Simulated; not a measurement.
`C[SiH](F)B[SiH3]` → `F[SiH2]B[SiH3]` + `[CH2]` (triplet) at 500 K and 1 bar (formal loss of a carbene).

Gas-phase electronic energies from the program, PBE0-D4/def2-TZVP geometries. CCSD(T)/CBS is the MP2 limit (def2-TZVPP, def2-QZVPP) plus CCSD(T) − MP2 in def2-TZVPP, frozen cores. This one scheme is used for every species. Triplets are unrestricted, without spin–orbit coupling. One conformer a species, not always the lowest.

| species | CCSD(T)/CBS energy (Eh) | H − E (kJ/mol) | S (J/(mol·K)) |
| --- | --- | --- | --- |
| `C[SiH](F)B[SiH3]` | -745.64129 | 282.1 | 481.4 |
| `F[SiH2]B[SiH3]` | -706.36214 | 195.2 | 424.2 |
| `[CH2]` (triplet) | -39.09499 | 62.7 | 213.9 |

H − E and S are ideal-gas, rigid-rotor, harmonic terms from PBE0-D4/def2-TZVP, for one conformer and one mirror image of each species, with the whole ground term of open shells counted as degenerate. 1 Eh = 2625.50 kJ/mol, R = 8.31446 J/(mol·K).

Question: By hand: ΔE, ΔH, ΔS and ΔG.

Answer: ΔE = (-706.36214) + (-39.09499) − (-745.64129) = 0.18416 Eh = 483.5 kJ/mol. Δ(H − E) = 195.2 + 62.7 − 282.1 = -24.2, so ΔH = 459.3 kJ/mol. ΔS = 424.2 + 213.9 − 481.4 = 156.7 J/(mol·K). ΔG = 459.3 − 500 × (156.7)/1000 = 381.0 kJ/mol.

Question: By hand: the equilibrium constant, and the temperature at which ΔG would vanish if ΔH and ΔS stayed fixed.

Answer: log₁₀ K = −ΔG/(RT ln 10) = -39.8. ΔG = 0 at ΔH/ΔS = 2931 K, far beyond where these terms or the molecules hold.

The number of gas molecules changes by +1, which sets the sign of ΔS. A doubt of 5 kJ/mol in ΔE shifts log₁₀ K by 0.5 here. Other conformers and mirror images would add mixing entropy, several J/(mol·K) or more a flexible species. Modes under 60 cm⁻¹, often nearly free rotors, make the harmonic entropy too high. A triplet takes part, so the spin changes. These are equilibria of isolated gas molecules and say nothing of rates. Largest T1 diagnostic: 0.013 (customary marks: 0.02 for closed shells, 0.045 for open ones).

Wall times of runs on species here (3 to 13 atoms): PBE0-D4/def2-TZVPP single point (3 runs), 0.5 to 4.1 s each on 2 to 4 threads; CCSD(T)/def2-QZVPP single point, 5.5 s on 2 threads; MP2/def2-QZVPP single point (2 runs), 19 to 28 s each on 2 to 4 threads; PBE0-D4/def2-TZVP relaxation (3 runs), 2.4 to 60 s each on 2 to 4 threads; CCSD(T)/def2-TZVPP single point (3 runs), 1 s to 2 min each on 2 to 4 threads; PBE0-D4/def2-TZVP vibrational analysis (3 runs), 1.9 s to 2.7 min each on 2 to 4 threads. They ran on AMD EPYC 7R13 or Arm Neoverse V2 (where recorded). Some hosts were shared, so the times are rough. The program was a development build.
